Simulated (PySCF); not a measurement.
**How methods differ on the ionisation energy of Lr⁶¹⁺**

Lr⁶¹⁺ [Kr] 4d6 (5D) → Lr⁶²⁺ [Kr] 4d5 (6S), as a difference of total energies. All numbers are calculated (PySCF 2.14, the spin-free X2C one-electron Hamiltonian (Gaussian nucleus), in an even-tempered Gaussian basis (18 s from 9.8 bohr⁻², ratio 2.5; 14 p from 13 bohr⁻², ratio 2.5; 8 d from 13 bohr⁻², ratio 2.5; 4 f from 56 bohr⁻², ratio 2.7; 3 g from 84 bohr⁻², ratio 2.7)). Correlated levels: outer shells: [Ar] 3d10 frozen; virtual orbitals above 40 to 60 times the deepest correlated orbital energy dropped. The calculations carry no spin-orbit coupling.

```
                method  ionisation energy (eV)
                   UHF                  4113.4
                   LDA                  4117.3
                   PBE                  4117.5
                  PBE0                  4117.1
                r2SCAN                  4116.2
    MP2 (outer shells)                  4113.7
SCS-MP2 (outer shells)                  4113.9
```

Spin-orbit coupling is strong in these open shells (close to jj coupling). The scalar numbers leave it out and a first-order estimate fails, so it can dominate the gap to the real levels.

Breit and QED terms and the two-electron picture change are absent.

For comparison: 4082 ± 12 eV (theoretical estimate listed by NIST; NIST Atomic Spectra Database, ionization energies).
